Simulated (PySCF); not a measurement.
Species: C6H9N.
Z-matrix (Å and degrees, PBE0-D3(BJ)/def2-SVP geometry), rows numbered from 1:
```
N 
C   1  1.4508
C   2  1.5059  1  110.59
C   3  1.3432  2  120.92  1   159.90
C   4  1.4623  3  120.56  2    -2.93
C   5  1.3437  4  120.29  3   -14.30
C   6  1.5018  5  120.01  4    -1.05
H   1  1.0181  2  110.25  3   176.18
H   1  1.0198  2  109.57  3   -67.19
H   2  1.1108  1  106.78  3  -114.98
H   3  1.0938  2  116.93  1   -24.70
H   4  1.0933  3  120.49  2   176.00
H   5  1.0933  4  119.03  3   167.80
H   6  1.0938  5  120.63  4  -176.70
H   7  1.1114  2  108.36  1   -49.45
H   7  1.1017  2  109.68  1    65.77
```

All values: B3LYP/def2-SVPD (PySCF, non-relativistic), on one gas-phase PBE0-D3(BJ)/def2-SVP geometry that isn't relaxed in the solvent. The solvent is an IEF-PCM continuum (Bondi radii, 1.10 Å for H, scaled by 1.2). The model holds no explicit solvent molecules, cavitation or dispersion.

Gas phase at B3LYP/def2-SVPD: HOMO -6.01 eV, LUMO -1.13 eV, dipole 1.37 D.

Task: What does the continuum do to the energy, the frontier levels and the dipole at B3LYP/def2-SVPD in chloroform and water?

Result: 
```
   solvent      ε  E(solvent) − E(gas) (kcal/mol)  polarisation term (kcal/mol)  distortion of the solute (kcal/mol)  HOMO (eV)  LUMO (eV)  dipole (D)
chloroform  4.711                           -3.49                         -3.89                                 0.40      -5.97      -1.08        1.80
     water  78.36                           -5.14                         -6.06                                 0.92      -5.98      -1.09        2.05
```

Polarisation term: ½ Σ q·V over the induced surface charges. Distortion: the rise of the solute's own energy as its density leaves the gas-phase optimum. From chloroform to water the lowering changes by a factor 1.47, Onsager's factor (ε − 1)/(2ε + 1) by 1.38 and ε itself by 16.6.

Task: Which radius a makes the point-dipole formula ΔE = −[(ε − 1)/(2ε + 1)]·μ²/a³ give the value in water, with the gas-phase dipole?

Result: μ = 0.539 au and |ΔE| = 0.00818 Eh give a = 1.37 Å; the farthest nucleus lies 3.05 Å from the centroid of the nuclei, so such a sphere wouldn't even hold the nuclei. The formula assumes a rigid point dipole at the centre of a sphere.

Task: How does the static polarisability (B3LYP/def2-SVPD, frozen core, with the continuum's full static response) change?

Result: 
```
    medium  isotropic (au)  principal values (au)  ⟨r²⟩ of the electrons (bohr²)
       gas            79.2       58.9, 85.6, 93.0                          731.6
chloroform           100.5     74.9, 110.0, 116.6                          731.3
     water           112.0     85.8, 122.4, 127.9                          731.2
```

The isotropic value in water is 1.41 times the gas-phase one; no cavity-field correction is applied. ⟨r²⟩ is taken about the centre of nuclear charge.

Timing: 3 timed runs behind this (TDDFT B3LYP/def2-SVPD; inputs of 16 atoms) needed 57 to 68 s of wall time each, on one thread (processor not recorded).
